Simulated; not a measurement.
Ionisation ladder of thulium, from Tm44+ to Tm65+. Each ion is in the ground configuration listed by NIST, and IE = E(next ion) - E(this ion). All-electron calculation, scalar-relativistic Kohn-Sham, LDA (Slater exchange, VWN5 correlation), spin-polarised, spherical densities, finite nucleus; open shells are filled with parallel spins first (spin-orbit coupling, left out, can overturn this in heavy ions); Fermi nuclear charge, rms radius 5.2256 fm. Program: a radial shooting solver on a logarithmic mesh with Libxc functionals.

\begin{tabular}{lrrrrrr}
species & configuration & E (hartree) & IE, Delta-SCF (eV) & IE, NIST (eV) & kind & error (eV) \\ \hline
Tm44+ & [Ar] 3d7 & -12092.4033 & 3665.0 & 3653 & theory & +12.0 \\
Tm45+ & [Ar] 3d6 & -11957.7167 & 3782.7 & 3775 & theory & +7.7 \\
Tm46+ & [Ar] 3d5 & -11818.7046 & 3934.2 & 3895 & theory & +39.2 \\
Tm47+ & [Ar] 3d4 & -11674.1268 & 4057.1 & 4075 & theory & -17.9 \\
Tm48+ & [Ar] 3d3 & -11525.0327 & 4181.0 & 4199 & theory & -18.0 \\
Tm49+ & [Ar] 3d2 & -11371.3839 & 4305.9 & 4335 & theory & -29.1 \\
Tm50+ & [Ar] 3d1 & -11213.1465 & 4431.4 & 4461 & theory & -29.6 \\
Tm51+ & [Ar] & -11050.2939 & 4890.4 & 4812 & theory & +78.4 \\
Tm52+ & [Ne] 3s2 3p5 & -10870.5767 & 5001.1 & 4922 & theory & +79.1 \\
Tm53+ & [Ne] 3s2 3p4 & -10686.7898 & 5110.4 & 5044 & theory & +66.4 \\
Tm54+ & [Ne] 3s2 3p3 & -10498.9854 & 5252.0 & 5157 & theory & +95.0 \\
Tm55+ & [Ne] 3s2 3p2 & -10305.9782 & 5365.5 & 5527 & theory & -161.5 \\
Tm56+ & [Ne] 3s2 3p1 & -10108.8004 & 5477.4 & 5656 & theory & -178.6 \\
Tm57+ & [Ne] 3s2 & -9907.5084 & 5916.3 & 5901 & theory & +15.3 \\
Tm58+ & [Ne] 3s1 & -9690.0869 & 6037.0 & 6023 & theory & +14.0 \\
Tm59+ & [Ne] & -9468.2315 & 13655.8 & 13347 & theory & +308.8 \\
Tm60+ & [He] 2s2 2p5 & -8966.3899 & 13958.7 & 13651 & theory & +307.7 \\
Tm61+ & [He] 2s2 2p4 & -8453.4166 & 14256.1 & 13988 & theory & +268.1 \\
Tm62+ & [He] 2s2 2p3 & -7929.5148 & 14658.9 & 14300 & theory & +358.9 \\
Tm63+ & [He] 2s2 2p2 & -7390.8096 & 14971.3 & 15663 & theory & -691.7 \\
Tm64+ & [He] 2s2 2p1 & -6840.6231 & 15277.9 & 16036 & theory & -758.1 \\
Tm65+ & [He] 2s2 & -6279.1704 & 16529.2 & 16510 & theory & +19.2 \\
\end{tabular}

Reference values: NIST Atomic Spectra Database (exp. = measured, semi-emp. = semi-empirical, theory = theoretical value adopted there). The ionisation energy per charge of the ion left behind rises most, in proportion, at Tm59+ ([Ne]), from 102.32 to 227.60 eV. Open shells are spherical and high-spin; term and fine-structure splittings are not resolved. Spin-orbit splitting is averaged out at the scalar-relativistic level.

Time and hardware: 23 timed runs behind this needed 0.03 to 0.13 s of wall time each (median 0.09 s), on one thread (processor not recorded).
